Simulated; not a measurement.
U4+, configuration [Xe] 4f14 5d10 5f2 6s1 6p6 6f1 (not the ground configuration). Method: scalar-relativistic Kohn-Sham, exchange-only LDA, spin-polarised, spherical densities, finite nucleus; open shells are filled with parallel spins first (spin-orbit coupling, left out, can overturn this in heavy ions); Fermi nuclear charge, rms radius 5.8571 fm; computed with a radial shooting solver on a logarithmic mesh with Libxc functionals.

Local quantities along the radius. ELF = 1/(1 + alpha^2) is the electron localisation function; alpha = (tau - tau_W)/tau_unif compares the Pauli kinetic energy density with that of the uniform gas (summed over spins). tau is taken from the large components.

```
   r/bohr * ELF (the largest magnitude, 1, reaches the edge; | marks zero)
 0.001032 |                                                      *
 0.001201 |                                                      *
 0.001409 |                                                      *
 0.001654 |                                                      *
 0.001941 |                                                      *
 0.002278 |                                                      *
 0.002673 |                                                      *
 0.003137 |                                                      *
 0.003681 |                                                      *
 0.004319 |                                                      *
 0.005029 |                                                      *
 0.005901 |                                                     *
 0.006925 |                                                    *
 0.008126 |                                                   *
 0.009537 |                                                *
  0.01119 |                                         *
  0.01313 |                                *
  0.01541 |                       *
  0.01809 |                  *
  0.02105 |                  *
  0.02471 |                       *
    0.029 |                               *
  0.03403 |                                     *
  0.03993 |                                        *
  0.04686 |                                      *
  0.05499 |                               *
  0.06453 |                      *
  0.07573 |                  *
  0.08816 |                       *
   0.1035 |                                *
   0.1214 |                                      *
   0.1425 |                                    *
   0.1672 |                         *
   0.1962 |                *
   0.2302 |                     *
   0.2702 |                                 *
   0.3171 |                                      *
   0.3691 |                                    *
   0.4332 |                         *
   0.5083 |                *
   0.5965 |                      *
      0.7 |                                 *
   0.8215 |                                  *
    0.964 |                           *
    1.131 |                   *
    1.328 |                    *
    1.546 |                            *
    1.814 |                                *
    2.128 |                          *
    2.498 |        *
    2.931 | *
     3.44 |*
    4.036 |*
    4.737 |*
    5.559 |*
    6.471 *
    7.594 *
    8.912 *
    10.46 *
```

On this mesh the ELF has minima near r = 0.018, 0.076, 0.20, 0.51, 1.1 bohr, which separate the shells, and maxima near 0.040 (0.74), 0.12 (0.70), 0.32 (0.72), 0.82 (0.64), 1.8 (0.60).

Run time: the run behind this took 0.41 s (wall time) on one thread (processor not recorded).
